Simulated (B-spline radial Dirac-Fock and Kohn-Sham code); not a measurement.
Calculated with a B-spline atomic structure program, using multi-electron Dirac-Fock with separately optimised hole states, Breit and Lamb-shift corrections added in first order. Free neutral atoms.

Task: Order these X-ray lines by photon energy, lowest first.
A. Cf Mγ
B. Es Mζ1
C. Nd Lγ1
D. Rh Lβ3
E. Ra Mγ
F. Bk Mζ1

Result: F (2875.0 eV), D (2919.2 eV), B (3030.7 eV), E (3183.6 eV), A (4189.9 eV), C (6598.7 eV).
